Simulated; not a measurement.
Reactions of `F[Si]1(F)CS1`.

Isolated molecules relaxed with PBE0-D4/def2-TZVP; ΔE leaves out vibrations. CCSD(T)/CBS adds triple-zeta CCSD(T) − MP2 to the extrapolated MP2 energy (def2 sets, frozen cores). This one scheme is used for every species, atoms too. Functionals use def2-TZVPP. Open shells (•) are unrestricted, without spin–orbit coupling. Spin–orbit coupling would lower the free atoms: a little for C, F, S, Si. Bonds to Ge are less sure, by a few kJ/mol each and by 10 to 20 or more in all where they break to atoms, as the def2 sets lack core-valence functions. Scalar relativity is left out up to krypton. One conformer a species, not always the lowest.

```csv
reaction,CCSD(T)/CBS(def2) (kJ/mol)
`F[Si]1(F)CS1` → C• + 2 F• + 2 H• + S• + Si•,2825
`F[Si]1(F)CS1` + H₂ → `F[SiH]1CS1` + H–F,111
`F[Si]1(F)CS1` + `C[SiH2]C(F)S` → `C[Si]1(F)CS1` + `F[SiH2]C(F)S`,?
`F[Si]1(F)CS1` + GeH₄ → `F[Si]1([GeH3])CS1` + H–F,108
```

(1) Fill in the missing values. (An estimate is asked.)

Largest T1 diagnostic: 0.013, for `F[Si]1([GeH3])CS1`.

## Answers

(1) Computed: `F[Si]1(F)CS1` + `C[SiH2]C(F)S` → `C[Si]1(F)CS1` + `F[SiH2]C(F)S`: -8.0 kJ/mol.

Wall times of runs on species here (2 to 12 atoms): PBE0-D4/def2-TZVPP single point (9 runs), 0.05 to 3.8 s each; CCSD(T)/def2-TZVPP single point (9 runs), 0.1 s to 2.3 min each. They ran on 2 to 4 threads of various AMD EPYC, Arm Neoverse and Intel Xeon processors (where recorded). Some hosts were shared, and the program was a development build.
